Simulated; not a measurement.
Relaxation of Ga(Me)(NH2) (intended: SMILES [CH3][Ga][NH2]; every atom displaced at random, sigma 0.10 A). Method: PBE/def2-TZVP, unrestricted.

Input:
```yaml
crystal:
  periodic: [false, false, false]
  atoms:
    - { symbol: Ga, position_ang: [0.4342, 0.3357, 1.0058] }
    - { symbol: C, position_ang: [-0.1642, 1.2364, -0.7607] }
    - { symbol: H, position_ang: [-1.2485, 1.8217, -0.6539] }
    - { symbol: H, position_ang: [-0.1946, 0.4573, -1.5239] }
    - { symbol: H, position_ang: [0.3301, 2.0969, -1.0818] }
    - { symbol: N, position_ang: [0.3362, -1.7035, 0.8875] }
    - { symbol: H, position_ang: [-0.3086, -1.9503, 0.2936] }
    - { symbol: H, position_ang: [0.8154, -2.2942, 1.8334] }
basis:
  gaussian: { orbitals: def2-TZVP }
hamiltonian:
  xc: pbe
magnetization:
  spin_polarized: true
  initial_magnetization: 1
relax:
  f_tol: 0.004
  max_steps: 150
  escape_saddle: false
```

Output:

```
[...]
these checks for a lower state are left out or cut short: starts, cluster_reference, orbital_swaps, neighbouring_geometries, increment
integrals: 0.06 GiB planned
923 factors; their error is unknown
mean field: 0.53 GiB planned
mean field -54975.87285482 eV, -2020.3260634297 hartree, gradient 1.7e-5 eV, S^2 0.752384; 0 other end points of the search recorded, 0 dependent functions left out
the calculation of the forces begins
reference -54975.87289323 eV, -2020.3260648413 hartree; 25, 24 occupied and 115, 116 virtual orbitals, 923 factors
relax step  19: F+E_penalty+E_count = -54975.87285482 eV  Δ(F+E_penalty+E_count) = -1.511e-5 eV  max|allowed force component| = 1.271e-2 eV/Å  Δτ_max = 0.0123 Å  (33 SCF iters, accepted)
these checks for a lower state are left out or cut short: starts, cluster_reference, orbital_swaps, neighbouring_geometries, increment
integrals: 0.06 GiB planned
923 factors; their error is unknown
mean field: 0.53 GiB planned
mean field -54975.87286721 eV, -2020.3260638850 hartree, gradient 1.8e-5 eV, S^2 0.752380; 0 other end points of the search recorded, 0 dependent functions left out
the calculation of the forces begins
reference -54975.87290561 eV, -2020.3260652962 hartree; 25, 24 occupied and 115, 116 virtual orbitals, 923 factors
relax step  20: F+E_penalty+E_count = -54975.87286721 eV  Δ(F+E_penalty+E_count) = -1.239e-5 eV  max|allowed force component| = 1.949e-2 eV/Å  Δτ_max = 0.0157 Å  (33 SCF iters, accepted)
these checks for a lower state are left out or cut short: starts, cluster_reference, orbital_swaps, neighbouring_geometries, increment
integrals: 0.06 GiB planned
923 factors; their error is unknown
mean field: 0.53 GiB planned
mean field evaluation 160: about -54975.8955 eV, gradient 6.6e-1 eV
mean field -54975.87288019 eV, -2020.3260643618 hartree, gradient 1.7e-5 eV, S^2 0.752376; 0 other end points of the search recorded, 0 dependent functions left out
the calculation of the forces begins
reference -54975.87291858 eV, -2020.3260657727 hartree; 25, 24 occupied and 115, 116 virtual orbitals, 923 factors
relax step  21: F+E_penalty+E_count = -54975.87288019 eV  Δ(F+E_penalty+E_count) = -1.297e-5 eV  max|allowed force component| = 1.842e-2 eV/Å  Δτ_max = 0.0118 Å  (34 SCF iters, accepted)
these checks for a lower state are left out or cut short: starts, cluster_reference, orbital_swaps, neighbouring_geometries, increment
integrals: 0.06 GiB planned
923 factors; their error is unknown
mean field: 0.53 GiB planned
mean field -54975.87289770 eV, -2020.3260650054 hartree, gradient 2.0e-5 eV, S^2 0.752374; 0 other end points of the search recorded, 0 dependent functions left out
the calculation of the forces begins
reference -54975.87293609 eV, -2020.3260664162 hartree; 25, 24 occupied and 115, 116 virtual orbitals, 923 factors
relax step  22: F+E_penalty+E_count = -54975.87289770 eV  Δ(F+E_penalty+E_count) = -1.751e-5 eV  max|allowed force component| = 1.482e-2 eV/Å  Δτ_max = 0.0034 Å  (26 SCF iters, accepted)
these checks for a lower state are left out or cut short: starts, cluster_reference, orbital_swaps, neighbouring_geometries, increment
integrals: 0.06 GiB planned
923 factors; their error is unknown
mean field: 0.53 GiB planned
mean field -54975.87291603 eV, -2020.3260656791 hartree, gradient 1.7e-5 eV, S^2 0.752370; 0 other end points of the search recorded, 0 dependent functions left out
the calculation of the forces begins
reference -54975.87295441 eV, -2020.3260670896 hartree; 25, 24 occupied and 115, 116 virtual orbitals, 923 factors
relax step  23: F+E_penalty+E_count = -54975.87291603 eV  Δ(F+E_penalty+E_count) = -1.833e-5 eV  max|allowed force component| = 5.809e-3 eV/Å  Δτ_max = 0.0091 Å  (34 SCF iters, accepted)
these checks for a lower state are left out or cut short: starts, cluster_reference, orbital_swaps, neighbouring_geometries, increment
integrals: 0.06 GiB planned
923 factors; their error is unknown
mean field: 0.53 GiB planned
mean field -54975.87292301 eV, -2020.3260659357 hartree, gradient 1.7e-5 eV, S^2 0.752367; 0 other end points of the search recorded, 0 dependent functions left out
the calculation of the forces begins
reference -54975.87296138 eV, -2020.3260673458 hartree; 25, 24 occupied and 115, 116 virtual orbitals, 923 factors
relax step  24: F+E_penalty+E_count = -54975.87292301 eV  Δ(F+E_penalty+E_count) = -6.980e-6 eV  max|allowed force component| = 3.864e-3 eV/Å  Δτ_max = 0.0091 Å  (34 SCF iters, accepted)
these checks for a lower state are left out or cut short: starts, cluster_reference, orbital_swaps, neighbouring_geometries, increment
integrals: 0.06 GiB planned
923 factors; their error is unknown
mean field: 0.53 GiB planned
mean field evaluation 192: about -54975.8729 eV, gradient 1.9e-5 eV
mean field -54975.87292941 eV, -2020.3260661706 hartree, gradient 1.9e-5 eV, S^2 0.752364; 0 other end points of the search recorded, 0 dependent functions left out
the calculation of the forces begins
reference -54975.87296777 eV, -2020.3260675803 hartree; 25, 24 occupied and 115, 116 virtual orbitals, 923 factors
relax step  25: F+E_penalty+E_count = -54975.87292941 eV  Δ(F+E_penalty+E_count) = -6.394e-6 eV  max|allowed force component| = 5.544e-3 eV/Å  Δτ_max = 0.0160 Å  (33 SCF iters, accepted)
these checks for a lower state are left out or cut short: starts, cluster_reference, orbital_swaps, neighbouring_geometries, increment
integrals: 0.06 GiB planned
923 factors; their error is unknown
mean field: 0.53 GiB planned
mean field -54975.87293234 eV, -2020.3260662784 hartree, gradient 1.7e-5 eV, S^2 0.752362; 0 other end points of the search recorded, 0 dependent functions left out
the calculation of the forces begins
reference -54975.87297070 eV, -2020.3260676880 hartree; 25, 24 occupied and 115, 116 virtual orbitals, 923 factors
relax step  26: F+E_penalty+E_count = -54975.87293234 eV  Δ(F+E_penalty+E_count) = -2.932e-6 eV  max|allowed force component| = 5.679e-3 eV/Å  Δτ_max = 0.0058 Å  (34 SCF iters, accepted)
these checks for a lower state are left out or cut short: starts, cluster_reference, orbital_swaps, neighbouring_geometries, increment
integrals: 0.06 GiB planned
923 factors; their error is unknown
mean field: 0.53 GiB planned
mean field -54975.87293590 eV, -2020.3260664094 hartree, gradient 1.7e-5 eV, S^2 0.752363; 0 other end points of the search recorded, 0 dependent functions left out
the calculation of the forces begins
reference -54975.87297426 eV, -2020.3260678188 hartree; 25, 24 occupied and 115, 116 virtual orbitals, 923 factors
relax step  27: F+E_penalty+E_count = -54975.87293590 eV  Δ(F+E_penalty+E_count) = -3.564e-6 eV  max|allowed force component| = 3.585e-3 eV/Å  Δτ_max = 0.0096 Å  (34 SCF iters, accepted)
these checks for a lower state are left out or cut short: starts, cluster_reference, orbital_swaps, neighbouring_geometries, increment
integrals: 0.06 GiB planned
923 factors; their error is unknown
mean field: 0.53 GiB planned
mean field -54975.87293779 eV, -2020.3260664785 hartree, gradient 1.7e-5 eV, S^2 0.752363; 0 other end points of the search recorded, 0 dependent functions left out
the calculation of the forces begins
reference -54975.87297614 eV, -2020.3260678880 hartree; 25, 24 occupied and 115, 116 virtual orbitals, 923 factors
relax step  28: F+E_penalty+E_count = -54975.87293779 eV  Δ(F+E_penalty+E_count) = -1.882e-6 eV  max|allowed force component| = 2.178e-3 eV/Å  Δτ_max = 0.0070 Å  (34 SCF iters, accepted)
integrals: 0.06 GiB planned
923 factors; their error is unknown
mean field: 0.53 GiB planned
mean field evaluation 224: about -54975.8956 eV, gradient 1.0e-1 eV
mean field -54975.87293778 eV, -2020.3260664785 hartree, gradient 3.6e-5 eV, S^2 0.752363; 1 other end points of the search recorded, 0 dependent functions left out
the calculation of the forces begins
reference -54975.87297614 eV, -2020.3260678880 hartree; 25, 24 occupied and 115, 116 virtual orbitals, 923 factors
Total energy: -54975.87297614 eV, -2020.3260678880 hartree
Atom 0 at     0.298504     0.308186     0.976491 Å, force    -0.000182    -0.002065    -0.001312 eV/Å
Atom 1 at    -0.253987     1.236287    -0.728306 Å, force    -0.001291     0.000780     0.000610 eV/Å
Atom 2 at    -1.139708     1.857579    -0.543161 Å, force     0.001644    -0.001248    -0.000615 eV/Å
Atom 3 at    -0.481992     0.476061    -1.489404 Å, force    -0.000009     0.000477     0.000811 eV/Å
Atom 4 at     0.562362     1.880749    -1.079228 Å, force    -0.000154     0.000160    -0.000228 eV/Å
Atom 5 at     0.390221    -1.542064     0.938226 Å, force    -0.001077     0.001694    -0.000898 eV/Å
Atom 6 at     0.029963    -2.106647     0.171237 Å, force     0.001191     0.001291     0.002178 eV/Å
Atom 7 at     0.594637    -2.110150     1.754145 Å, force    -0.000123    -0.001089    -0.000545 eV/Å
Dipole moment:    -0.080451    -0.118591    -0.078629 e Å
```

Vibrations at the relaxed geometry, end of the output:

```
Total energy: -54975.87297631 eV, -2020.3260678942 hartree
Atom 0 at     0.298504     0.308186     0.976491 Å, force    -0.000177    -0.002088    -0.001280 eV/Å
Atom 1 at    -0.253987     1.236287    -0.728306 Å, force    -0.001275     0.000791     0.000594 eV/Å
Atom 2 at    -1.139708     1.857579    -0.543161 Å, force     0.001625    -0.001235    -0.000635 eV/Å
Atom 3 at    -0.481992     0.476061    -1.489404 Å, force    -0.000020     0.000473     0.000809 eV/Å
Atom 4 at     0.562362     1.880749    -1.079228 Å, force    -0.000154     0.000158    -0.000228 eV/Å
Atom 5 at     0.390221    -1.542064     0.938226 Å, force    -0.001057     0.001672    -0.000886 eV/Å
Atom 6 at     0.029963    -2.106647     0.171237 Å, force     0.001180     0.001322     0.002171 eV/Å
Atom 7 at     0.594637    -2.110150     1.754145 Å, force    -0.000120    -0.001094    -0.000543 eV/Å
Dipole moment:    -0.080451    -0.118591    -0.078629 e Å
Vibrations: 27.85 103.35 150.75 352.34 486.29 604.80 638.64 663.35 716.62 1125.78 1385.80 1402.47 1492.11 2973.29 3070.43 3078.31 3458.55 3580.60 cm⁻¹, zero-point energy 1.569102 eV
```

Outcome: the intended bonds are there; minimum. <S²> = 0.75. Bonds are judged by distance (1.2 times the sum of covalent radii, 1.32 for bridging hydrogen, 1.5 where pieces are held stiffly; atoms across a flat four-ring of two O, N, S or halogen bridges, and doubly bridged s-block atoms, are not joined).
